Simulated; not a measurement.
Input:

Input:
```yaml
crystal:
  periodic: [false, false, false]
  atoms:
    - {symbol: Ca, position_ang: [-0.00000000, -0.00000000, -1.07099997]}
    - {symbol: Cl, position_ang: [0.00000000, 0.00000000, 1.25999996]}
basis:
  gaussian:
    orbitals: def2-TZVPP
hamiltonian:
  xc: pbe
total_charge: 1
magnetization: {spin_polarized: false}
correlation: {method: rpa, electrons: outside_noble_gas}
```

### Question
Predict the final energy.

### Answer
-1136.45224 Eh (RPA@PBE/def2-TZVPP). The basis has 78 functions.
